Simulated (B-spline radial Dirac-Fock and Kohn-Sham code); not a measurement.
Level of theory: Dirac-Fock (average of configuration) total-energy differences with a finite nucleus, the Breit interaction including its frequency dependence, and self-energy and vacuum-polarisation corrections; an atomic code on a B-spline grid. Free neutral atoms.

Question: Order these X-ray lines by photon energy, lowest first.
A. Nb Lγ3
B. Rb Lγ3
C. Fr Mζ1
D. Tc Lβ4
E. Sr Lα2
F. Th Mζ2

Answer: E (1806.5 eV), B (2057.7 eV), C (2155.4 eV), F (2315.5 eV), D (2599.3 eV), A (2669.4 eV).

Question: Order these X-ray lines by photon energy, lowest first.
A. Ir Kβ1
B. Ho Kβ1
C. Np Kα2
D. Eu Kβ2''
E. Ra Kβ2'
F. Tl Kα2

Answer: D (48219.3 eV), B (53869.5 eV), F (70826.6 eV), A (73550.7 eV), C (97063.3 eV), E (103023.9 eV).

Question: Order these X-ray lines by photon energy, lowest first.
A. Bk Lγ6
B. Ru Kβ1
C. No Lγ4
D. Es Lβ5
E. At Lβ2
F. Bi Lγ2

Answer: E (13703.2 eV), F (15580.8 eV), D (20248.8 eV), B (21653.4 eV), A (24235.3 eV), C (28934.0 eV).

Values without a named source are computed, but for edge energies of neutral atoms, which are taken from tables.
